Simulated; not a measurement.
The mean radii <r> (bohr) of the occupied orbitals of an atom or ion are listed with their occupations. All-electron calculation, scalar-relativistic Kohn-Sham, PBE, spin-polarised, spherical densities, point nucleus. Program: a radial shooting solver on a logarithmic mesh with Libxc functionals.

orbital  occ.      <r>
1s up       1  0.01236
1s down     1  0.01236
2s up       1  0.05189
2s down     1  0.05189
2p up       3  0.04936
2p down     3  0.04936
3s up       1   0.1341
3s down     1   0.1341
3p up       3   0.1401
3p down     3   0.1400
3d up       5   0.1278
3d down     5   0.1278
4s up       1   0.2886
4s down     1   0.2886
4p up       3   0.3140
4p down     3   0.3140
4d up       5   0.3247
4d down     5   0.3247
4f up       7   0.3157
4f down     7   0.3156
5s up       1   0.5891
5s down     1   0.5883
5p up       3   0.6677
5p down     3   0.6666
5d up       5   0.7739
5d down     5   0.7727
6s up       1    1.298
6s down     1    1.305
6p up       3    1.649
6p down     3    1.663
5f up       7    1.183
7s up       1    3.541
5f down     3    1.208

Name the element and its charge. Open shells, if any, are filled with parallel spins first.

Answer. Z = 98, californium, charge +1: Cf+ in [Rn] 5f10 7s1. The 1s radius gives Z: for a bare nucleus <r> = (2 gamma + 1)/(2Z) with gamma = sqrt(1 - (Z/c)^2), 0.01223 bohr for Z = 98, and screening makes it slightly larger (0.01236 here). The occupations add up to 97, and the charge is Z minus that.

Run time: the run behind this needed 0.39 s of wall time on one thread of Arm Neoverse V2. The host was shared with other jobs, which can slow a run.
